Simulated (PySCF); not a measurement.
One of the candidates below gave these computed data.

All candidates are C8H9NO.

| technique | computed result |
| --- | --- |
| 1H NMR | chemical shifts (computed TMS as zero) by class: 11.83 (1 H), 8.49 (1 H), 7.84 (2 H), 7.81 (2 H), 4.83 (2 H), 0.42 (1 H) ppm [GIAO PBE0/pcSseg-1] |
| 13C NMR | chemical shifts (computed TMS as zero) by class: 171.0 (1 C), 151.2 (1 C), 137.2 (1 C), 135.9 (2 C), 133.0 (2 C), 71.7 (1 C) ppm [GIAO PBE0/pcSseg-1] |
| NMR, other nuclei | isotropic shieldings of nuclei other than C and H, by class: -74 (1 N), 266 (1 O) ppm [GIAO PBE0/pcSseg-1] |
| Rotational structure | rotational constants A, B, C: 4.266, 0.682, 0.615 GHz [GFN2-xTB] |
| Dipole | 2.10 D [PBE0/pcSseg-1] |

The electronic properties come from PySCF, for the isolated species, density fitting. Levels stand in brackets. Isolated species at its GFN2-xTB geometry (one conformer only). GFN2-xTB frequencies show an imaginary mode (32i cm⁻¹), so this geometry is no minimum at that level. NMR classes are plain means over equivalent atoms (diastereotopic ones count apart unless rotation or inversion swaps them), as if these changed places fast.

**Question.** Which candidate is it?
A. `[H]/N=C\c1ccc(CO)cc1`
B. `[H]/N=C/c1cccc(OC)c1`
C. `C=Nc1ccc(OC)cc1`
D. `C=C(C)c1cc[n+]([O-])cc1`
E. `CC#CC#C[C@@H](C)NC=O`

**Answer.** A. It is `[H]/N=C\c1ccc(CO)cc1`. Numbering: `[H]/[N:1]=[CH:2]\[c:3]1[cH:4][cH:5][c:6]([CH2:7][OH:8])[cH:9][cH:10]1`. Its formula, C8H9NO, gives 5 degrees of unsaturation: 1 ring and 4 π bonds in the structure found (Kekulé form). 8 carbons fall into 6 classes; from least to most shielded: imine carbon [C2] (171.0 ppm), substituted aromatic carbon [C6] (151.2 ppm), substituted aromatic carbon [C3] (137.2 ppm), aromatic CH carbon [C5/C9] (135.9 ppm, 2 C, up to 4.4 ppm apart in this geometry), aromatic CH carbon [C4/C10] (133.0 ppm, 2 C, up to 9.6 ppm apart in this geometry), carbinol carbon (C–OH) [C7] (71.7 ppm). Hydrogen classes from least to most shielded: 1 H on an imine nitrogen, N1 (11.83 ppm), 1 H on an imine carbon, C2 (8.49 ppm), 2 H on 2 aromatic CH carbons, C5/C9 (7.84 ppm), 2 H on 2 aromatic CH carbons, C4/C10 (7.81 ppm), 2 H on a carbinol carbon (C–OH), C7 (4.83 ppm), 1 H on an alcohol oxygen, O8 (0.42 ppm). The other shieldings belong to: -74 ppm, imine nitrogen [N1]; 266 ppm, alcohol oxygen [O8]. The optimised geometry has point group C1 and is an asymmetric top.

The others, at the same levels:
- `[H]/N=C/c1cccc(OC)c1` fails: it has 8 carbon classes against 6; its computed 13C shifts are 172.4 (1 C), 167.2 (1 C), 143.9 (1 C), 134.4 (1 C), 130.0 (1 C), 127.9 (1 C), 110.2 (1 C), 56.1 (1 C) ppm, 1H shifts are 11.20 (1 H), 8.82 (1 H), 8.23 (1 H), 7.62 (1 H), 7.35 (1 H), 7.16 (1 H), 4.02 (3 H) ppm and rotational constant A is 1.941 GHz (against 4.266 GHz).
- `C=C(C)c1cc[n+]([O-])cc1` fails: its computed 13C shifts are 149.0 (1 C), 143.6 (2 C), 138.0 (1 C), 128.9 (2 C), 119.4 (1 C), 24.0 (1 C) ppm, 1H shifts are 8.24 (2 H), 7.38 (2 H), 5.64 (1 H), 5.47 (1 H), 2.18 (3 H) ppm and rotational constant A is 3.710 GHz (against 4.266 GHz).
- `CC#CC#C[C@@H](C)NC=O` fails: it has 8 carbon classes against 6; its computed 13C shifts are 159.0 (1 C), 82.7 (1 C), 80.8 (1 C), 76.3 (1 C), 71.7 (1 C), 35.6 (1 C), 26.4 (1 C), 5.4 (1 C) ppm, 1H shifts are 8.19 (1 H), 5.44 (1 H), 4.59 (1 H), 2.15 (3 H), 1.37 (3 H) ppm and rotational constant A is 3.431 GHz (against 4.266 GHz).
- `C=Nc1ccc(OC)cc1` fails: its computed 13C shifts are 165.8 (1 C), 151.5 (1 C), 149.6 (1 C), 127.4 (2 C), 118.4 (2 C), 55.8 (1 C) ppm, 1H shifts are 7.72 (1 H), 7.31 (1 H), 7.29 (2 H), 7.04 (2 H), 3.93 (3 H) ppm and rotational constant A is 4.679 GHz (against 4.266 GHz).

Each candidate is one conformer, not necessarily the lowest. Dipoles, sizes and rotational constants follow the conformer. The torsions of the flexible species, by atom-mapped SMILES:
- `[H]/[N:1]=[CH:2]\[c:3]1[cH:4][cH:5][c:6]([CH2:7][OH:8])[cH:9][cH:10]1`: N1–C2–C3–C4 177°, C5–C6–C7–O8 72°, H–O8–C7–C6 58°
- `[H]/[N:9]=[CH:8]/[c:7]1[cH:6][cH:5][cH:4][c:3]([O:2][CH3:1])[cH:10]1`: C1–O2–C3–C4 180°, C6–C7–C8–N9 180°
- `[CH2:1]=[C:2]([CH3:3])[c:4]1[cH:5][cH:6][n+:7]([O-:8])[cH:9][cH:10]1`: C1–C2–C4–C5 -153°
- `[CH3:1][C:2]#[C:3][C:4]#[C:5][C@@H:6]([CH3:7])[NH:8][CH:9]=[O:10]`: C5–C6–N8–C9 127°, C6–N8–C9–O10 0°
- `[CH2:1]=[N:2][c:3]1[cH:4][cH:5][c:6]([O:7][CH3:8])[cH:9][cH:10]1`: C1–N2–C3–C4 41°, C5–C6–O7–C8 180°

Cost: 5 timed runs behind this (PBE0/pcSseg-1 NMR shielding; inputs of 19 atoms) took 28 s to 2 min of wall time each (median 42 s), on one thread of various AMD EPYC, Arm Neoverse and Intel Xeon processors (where recorded). Some hosts were shared, so the times are rough.
